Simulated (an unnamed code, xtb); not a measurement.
## Two structures of CH9BSi2

We compare a, `BC([SiH3])[SiH3]`, a singlet, with b, a singlet given by its coordinates. Both are isolated molecules in the gas phase, relaxed with PBE-D3(BJ)/def2-SVP; the shapes shown needn't be the lowest conformers.

a (Å):

```yaml
atoms:
  - { symbol: C, position_ang: [-0.4323, -1.6906, -0.0012] }
  - { symbol: B, position_ang: [-1.0304, -1.6444, 1.4221] }
  - { symbol: Si, position_ang: [-1.2784, -0.3582, -1.0718] }
  - { symbol: Si, position_ang: [1.4242, -1.2636, 0.0908] }
  - { symbol: H, position_ang: [-0.5456, -2.6748, -0.5050] }
  - { symbol: H, position_ang: [-0.9652, -0.6143, 2.0751] }
  - { symbol: H, position_ang: [-1.5720, -2.6144, 1.9214] }
  - { symbol: H, position_ang: [-2.7654, -0.5814, -1.1249] }
  - { symbol: H, position_ang: [-1.0113, 1.0070, -0.5035] }
  - { symbol: H, position_ang: [-0.7400, -0.4266, -2.4764] }
  - { symbol: H, position_ang: [1.6077, 0.1287, 0.6251] }
  - { symbol: H, position_ang: [2.0286, -1.3520, -1.2856] }
  - { symbol: H, position_ang: [2.1498, -2.2294, 0.9877] }
```

b (Å):

```yaml
atoms:
  - { symbol: C, position_ang: [-0.9439, -0.9641, -0.8049] }
  - { symbol: B, position_ang: [0.8529, 1.0395, 0.4161] }
  - { symbol: Si, position_ang: [-1.1109, 0.8325, -0.1275] }
  - { symbol: Si, position_ang: [0.4542, -1.2162, 0.4163] }
  - { symbol: H, position_ang: [1.4047, 1.5232, -0.5672] }
  - { symbol: H, position_ang: [1.1455, 1.5078, 1.5012] }
  - { symbol: H, position_ang: [-2.0991, 0.8223, 1.0101] }
  - { symbol: H, position_ang: [-1.5654, 1.8392, -1.1513] }
  - { symbol: H, position_ang: [-0.5359, -0.9422, -1.8369] }
  - { symbol: H, position_ang: [-1.8009, -1.6624, -0.7554] }
  - { symbol: H, position_ang: [0.0008, -1.3840, 1.8339] }
  - { symbol: H, position_ang: [1.6291, -0.0291, 0.3684] }
  - { symbol: H, position_ang: [1.5171, -2.2430, 0.1086] }
```

Close contacts (Å): C1–Si3 1.93, C1–Si4 1.87, B2–Si3 2.05, B2–Si4 2.29, Si3–Si4 2.63, C1–H9 1.11, C1–H10 1.11, B2–H5 1.23, B2–H6 1.22, B2–H12 1.32, Si3–H7 1.51, Si3–H8 1.51, Si4–H11 1.50, Si4–H12 1.67, Si4–H13 1.51.

Estimate which is lower in electronic energy at CCSD(T)/def2-SVP + ΔMP2/def2-TZVPP, and by roughly how much.

The CCSD(T)/def2-SVP + ΔMP2/def2-TZVPP calculation puts structure a lower, by 10.4 kcal/mol.

Level by level:

```csv
level,geometry,E(b) − E(a) (kcal/mol),departure from the last row (kcal/mol),"job, with rough time for the two"
PBE-D3(BJ)/def2-SVP,PBE-D3(BJ)/def2-SVP,+2.1,−8.2,"optimisation, 2.9 min"
HF/def2-SVP,PBE-D3(BJ)/def2-SVP,+28.4,+18.0,part of the CCSD(T) run
MP2/def2-SVP,PBE-D3(BJ)/def2-SVP,+13.4,+3.0,part of the CCSD(T) run
CCSD(T)/def2-SVP,PBE-D3(BJ)/def2-SVP,+14.0,+3.6,single point
CCSD(T)/def2-SVP + ΔMP2/def2-TZVPP,PBE-D3(BJ)/def2-SVP,+10.4,,"single point, 44 s"
```

None of the levels shown reverses the order. The largest departure from CCSD(T)/def2-SVP + ΔMP2/def2-TZVPP is that of HF/def2-SVP, 18.0 kcal/mol. Levels run at GFN2-xTB geometries aren't shown. The last row adds to CCSD(T) the change of the MP2 difference between the two basis sets, here −3.6 kcal/mol, a large step that makes the value less sure.

With harmonic frequencies from PBE-D3(BJ)/def2-SVP (ideal gas, rigid rotor, one conformer each, 298.15 K, 1 atm): on the last row, ΔE + ΔZPE = +12.3 kcal/mol. A mode under 50 cm⁻¹ makes harmonic enthalpies and free energies unreliable, so none is given.

The correlated steps freeze 12 core orbitals. Programs: unnamed code; the last row on 2 threads of Intel(R) Xeon(R) Processor @ 2.50GHz (Skylake/Cascade Lake) on a shared host.

Hardware: 14 timed runs behind this (inputs of 13 atoms), on 2 threads of Intel Xeon at 2.5 GHz (Skylake/Cascade Lake). The machines were shared, so the times are rough. The unnamed code was a development build.
